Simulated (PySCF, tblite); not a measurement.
Species: C2H10N2Si.
Z-matrix (Å and degrees, GFN2-xTB geometry), rows numbered from 1:
```
C 
C   1  1.5285
N   2  1.4403  1  113.61
Si  3  1.7181  2  122.99  1   -81.83
N   4  1.7259  3  102.74  2  -178.69
H   1  1.0872  2  110.42  3   179.73
H   1  1.0871  2  109.85  3    59.49
H   1  1.0883  2  110.36  3   -60.14
H   2  1.0918  1  109.27  3  -120.11
H   2  1.0973  1  109.23  3   121.82
H   3  1.0099  2  111.48  1    63.44
H   4  1.4712  3  104.84  2   -55.16
H   4  1.4712  3  118.70  2    67.32
H   5  1.0060  4  116.93  3  -177.48
H   5  1.0078  4  117.35  3    49.63
```

Method used: PBE0/def2-SVPD in PySCF (dipole) on a GFN2-xTB geometry, gas phase.

Take the most abundant isotopes and a rigid rotor. The values belong to one conformer with, in the numbering `[CH3:1][CH2:2][NH:3][SiH2:4][NH2:5]`, C1–C2–N3–Si4 -82°, C2–N3–Si4–N5 -179°, N3–Si4–N5–H -177° and 50°.

Question: Give the principal moments of inertia and the rotational constants in cm⁻¹.

Answer: Ia = 48.43, Ib = 277.08, Ic = 287.57 u·Å²; 505379 MHz·u·Å²/I gives 10436, 1824 and 1757 MHz, that is A = 0.34810, B = 0.06084, C = 0.05862 cm⁻¹.

Question: What kind of rotor is it?

Answer: A near-prolate asymmetric top. Ray's parameter κ = (2B − A − C)/(A − C) = -0.985; −1 is the prolate and +1 the oblate limit.

Question: Is it planar, by Δ = Ic − Ia − Ib?

Answer: Not planar: Δ = Ic − Ia − Ib = -37.94 u·Å². For a rigid frame Δ = −2 Σ m c², so Σ m c² = 18.97 u·Å² lies off the ab plane: 9.10 from hydrogen and 9.87 from heavier atoms. The atom farthest from that plane is 1.69 Å away.

Question: Give the other two planar moments, Paa and Pbb, and the rms extents of the mass along the axes.

Answer: Paa = Σ m a² = (Ib + Ic − Ia)/2 = 258.11 and Pbb = Σ m b² = (Ia + Ic − Ib)/2 = 29.46 u·Å². With the mass M = 90.06 u, the rms extents √(P/M) along a, b and c are 1.69, 0.57, 0.46 Å.

Question: Give the coordinates in the principal-axis frame, origin at the centre of mass.

Answer: The sense of each axis is arbitrary; atoms in the order of the calculation.
```tsv
atom	mass (u)	a (Å)	b (Å)	c (Å)
C1	12.000	-2.491	-0.409	-0.509
C2	12.000	-1.666	0.436	0.460
N3	14.003	-0.314	0.664	0.021
Si4	27.977	0.947	-0.481	0.241
N5	14.003	2.317	0.327	-0.429
H6	1.008	-3.498	-0.552	-0.126
H7	1.008	-2.022	-1.380	-0.644
H8	1.008	-2.555	0.081	-1.479
H9	1.008	-1.618	-0.069	1.427
H10	1.008	-2.161	1.405	0.607
H11	1.008	-0.289	1.196	-0.838
H12	1.008	0.957	-0.758	1.686
H13	1.008	0.886	-1.751	-0.499
H14	1.008	3.184	-0.183	-0.445
H15	1.008	2.491	1.272	-0.126
```

Question: Predict some low-J microwave lines.

Answer: The dipole components are |μa| = 0.07 D, |μb| = 0.50 D, |μc| = 0.03 D. Intensities carry the squares of the components, which stand as 0.02 : 1.00 : 0.00 (a : b : c). Some lines, for components of 0.1 D or more:

| type | branch | J(Ka,Kc) | MHz | lower level (cm⁻¹) |
| --- | --- | --- | --- | --- |
| b | Q | 1(1,0) ← 1(0,1) | 8678 | 0.119 |
| b | Q | 2(1,1) ← 2(0,2) | 8745 | 0.358 |
| b | R | 1(1,1) ← 0(0,0) | 12193 | 0.000 |
| b | R | 2(1,2) ← 1(0,1) | 15708 | 0.119 |
| b | Q | 2(2,0) ← 2(1,1) | 25836 | 0.650 |
| b | Q | 2(2,1) ← 2(1,2) | 26035 | 0.643 |
| b | R | 2(2,1) ← 1(1,0) | 33065 | 0.409 |
| b | R | 2(2,0) ← 1(1,1) | 33131 | 0.407 |

Question: Estimate the classical rotational partition function at 100 K, 200 K and 298.15 K.

Answer: Point group C1, symmetry number σ = 1; q = (√π/σ)·√((kT/h)³/(ABC)), k/h = 20836.6 MHz/K: 29100 at 100 K, 82400 at 200 K, 150000 at 298.15 K.

Its GFN2-xTB frequencies are all real (lowest 63 cm⁻¹). Constants of a rigid frame at the computed geometry: no zero-point averaging, no centrifugal distortion. A rigid rotor knows nothing of inversion at nitrogen or internal rotation, which can split or shift real lines. Quadrupole hyperfine structure (14N) is left out.

Wall times with 15 atoms in the input: TDDFT PBE0/def2-SVPD in PySCF, 24 s on one thread of Intel Xeon Platinum 8259CL. Time covers all that its run computed. The hosts were shared with other jobs.
